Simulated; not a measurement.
Os I, 76 electrons, occupied as [Xe] 4f14 5d6 6s2. All-electron calculation, scalar-relativistic Kohn-Sham, BLYP, spin-polarised, spherical densities, finite nucleus; open shells are filled with parallel spins first (spin-orbit coupling, left out, can overturn this in heavy ions); Fermi nuclear charge, rms radius 5.4126 fm. Program: a radial shooting solver on a logarithmic mesh with Libxc functionals.

Radial electron density D(r) = 4 pi r^2 rho(r):

```
   r/bohr * D(r) (the largest magnitude, 140, reaches the edge; | marks zero)
 0.002794 |             *
 0.003279 |                *
 0.003848 |                    *
 0.004516 |                       *
 0.005299 |                           *
 0.006219 |                               *
 0.007298 |                                   *
 0.008633 |                                      *
  0.01013 |                                       *
  0.01189 |                                        *
  0.01395 |                                        *
  0.01637 |                                      *
  0.01921 |                                    *
  0.02255 |                                   *
  0.02646 |                                    *
  0.03105 |                                       *
  0.03644 |                                            *
  0.04276 |                                                  *
  0.05018 |                                                      *
  0.05888 |                                                      *
   0.0691 |                                                  *
  0.08109 |                                             *
  0.09516 |                                          *
   0.1117 |                                           *
    0.131 |                                                *
   0.1538 |                                                  *
   0.1805 |                                              *
   0.2118 |                                     *
   0.2485 |                            *
   0.2916 |                          *
   0.3422 |                             *
   0.4016 |                               *
   0.4713 |                            *
   0.5531 |                     *
   0.6491 |              *
   0.7617 |         *
   0.8939 |       *
    1.049 |      *
    1.231 |    *
    1.456 |   *
    1.709 | *
    2.005 | *
    2.353 |*
    2.762 |*
    3.241 *
    3.803 *
    4.463 *
    5.237 *
    6.146 *
    7.212 *
    8.464 *
    9.932 *
```

D(r) has 4 maxima, at r = 0.0119, 0.0548, 0.153, 0.398 bohr, and minima at 0.0229, 0.0983, 0.282 bohr, inside which lie 1.89, 11.04, 29.90 electrons.

Time and hardware: the calculation behind this took 0.41 s of wall time on one thread (processor not recorded).
